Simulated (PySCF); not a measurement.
Cl2Sr, charge +2, singlet, at a GFN2-xTB geometry of the parent state (such geometries of metal compounds can be far from the true shape) (a state made from the parent by changing its charge) (core potentials on Sr); PySCF with BLYP/def2-SVP.

Input for PySCF:
```python
from pyscf import gto, scf, dft

mol = gto.Mole()
mol.atom = '''
    Sr    0.42538366   -0.91903218    0.19248417
    Cl    0.49296414    1.27448702   -1.17433119
    Cl   -1.44382173    0.77982020    0.74407246
'''
mol.basis = 'def2-svp'
mol.ecp = {'Sr': 'def2-svp'}
mol.charge = 2
mol.verbose = 4
mol.build()

mf = dft.RKS(mol)
mf.xc = 'blyp'
mf.kernel()
mf.analyze()
```

Output, abridged:

```
PySCF version 2.14.0

[INPUT] verbose = 4
[INPUT] num. atoms = 3
[INPUT] num. electrons = 42
[INPUT] charge = 2
[INPUT] spin (= nelec alpha-beta = 2S) = 0
[INPUT] symmetry False subgroup None
[INPUT] Mole.unit = angstrom
[INPUT] Symbol           X                Y                Z      unit          X                Y                Z       unit  Magmom
[...]
nuclear repulsion = 124.78960613256
number of shells = 25
number of NR pGTOs = 121
number of NR cGTOs = 59
basis = def2-svp
ecp = {'Sr': 'def2-svp'}

******** <class 'pyscf.dft.rks.RKS'> ********
method = RKS
initial guess = minao
damping factor = 0
level_shift factor = 0
DIIS = <class 'pyscf.scf.diis.CDIIS'>
diis_start_cycle = 1
diis_space = 8
diis_damp = 0
SCF conv_tol = 1e-09
SCF conv_tol_grad = None
SCF max_cycles = 50
direct_scf = True
direct_scf_tol = 1e-13
XC library pyscf.dft.libxc version 7.1.2
    S. Lehtola, C. Steigemann, M. J. T. Oliveira, and M. A. L. Marques,  SoftwareX 7, 1–5 (2018)
XC functionals = blyp
    A. D. Becke,  Phys. Rev. A 38, 3098 (1988)
    C. Lee, W. Yang, and R. G. Parr,  Phys. Rev. B 37, 785 (1988)
    B. Miehlich, A. Savin, H. Stoll, and H. Preuss,  Chem. Phys. Lett. 157, 200 (1989)
radial grids:
    Treutler-Ahlrichs [JCP 102, 346 (1995); DOI:10.1063/1.469408] (M4) radial grids

becke partition: Becke, JCP 88, 2547 (1988); DOI:10.1063/1.454033
pruning grids: <function nwchem_prune>
grids dens level: 3
symmetrized grids: False
atomic radii adjust function: <function treutler_atomic_radii_adjust>
small_rho_cutoff = 0
Set gradient conv threshold to 3.16228e-05
Initial guess from minao.
tot grids = 59672
init E= -938.682563021222
[...]
cycle= 1 E= -946.645924746188  delta_E= -7.96  |g|= 2.65  |ddm|= 3.96
[...]
cycle= 2 E= -930.726082091301  delta_E= 15.9  |g|= 4.05  |ddm|= 9.31
[...]
cycle= 3 E= -949.644713049911  delta_E= -18.9  |g|= 1.17  |ddm|= 8.62
[...]
cycle= 4 E= -950.045017037821  delta_E= -0.4  |g|= 0.241  |ddm|= 1.82
[...]
cycle= 5 E= -950.062806831355  delta_E= -0.0178  |g|= 0.152  |ddm|= 0.69
[...]
cycle= 6 E= -950.069481538261  delta_E= -0.00667  |g|= 0.035  |ddm|= 0.212
[...]
cycle= 7 E= -950.067153266392  delta_E= 0.00233  |g|= 0.082  |ddm|= 0.127
[...]
cycle= 8 E= -950.069812196878  delta_E= -0.00266  |g|= 0.00866  |ddm|= 0.0998
[...]
cycle= 9 E= -950.069852949032  delta_E= -4.08e-05  |g|= 0.00267  |ddm|= 0.0423
[...]
cycle= 10 E= -950.069857531145  delta_E= -4.58e-06  |g|= 0.000819  |ddm|= 0.0169
[...]
cycle= 11 E= -950.069853498842  delta_E= 4.03e-06  |g|= 0.00152  |ddm|= 0.0259
[...]
cycle= 12 E= -950.069858636088  delta_E= -5.14e-06  |g|= 7.57e-05  |ddm|= 0.0183
[...]
cycle= 13 E= -950.069858643374  delta_E= -7.29e-09  |g|= 1.25e-05  |ddm|= 0.000616
[...]
cycle= 14 E= -950.069858643472  delta_E= -9.73e-11  |g|= 1.79e-06  |ddm|= 5.03e-05
[...]
Extra cycle  E= -950.069858643469  delta_E= 2.73e-12  |g|= 3.49e-06  |ddm|= 1.06e-05
converged SCF energy = -950.069858643469
**** SCF Summaries ****
Total Energy =                        -950.069858643468820
Nuclear Repulsion Energy =             124.789606132559925
One-electron Energy =                -1550.344417389518640
Two-electron Energy =                  475.484952613489952
Two-electron Coulomb Energy =          535.745180552256784
DFT Exchange-Correlation Energy =      -60.260227938766846
HOMO-LUMO gap [eV] =                     0.195869651413664
**** MO energy ****
[...]
WARN: System has nonzero charge 2; the dipole moment is origin-dependent.
Location of origin: [0. 0. 0.]

Dipole moment(X, Y, Z, Debye):  2.26894, -4.90177,  1.02660
```
